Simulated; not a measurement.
Q: Spin polarisation of the 5d9 shell in Hg3+. Start: [Xe] 4f14 5d(up 4.5, down 4.5); electrons of 5d are moved from spin down to spin up, other shells keep equal spins. Calculated with a radial shooting solver on a logarithmic mesh with Libxc functionals: non-relativistic Kohn-Sham, LDA (Slater exchange, Perdew-Wang correlation), spin-polarised, spherical densities, point nucleus. Estimate the energy gained and the exchange splitting at a moment of 1 Bohr magnetons.

A: At moment 1 the spin-polarisation energy is -0.157 eV and the 5d exchange splitting 0.626 eV, that is 0.626 eV per Bohr magneton; E = -I m^2/4 would give I = 0.626 eV.

Of two timed runs behind this, the shorter needed 0.19 s of wall time and the longer 0.2 s, on one thread (processor not recorded).
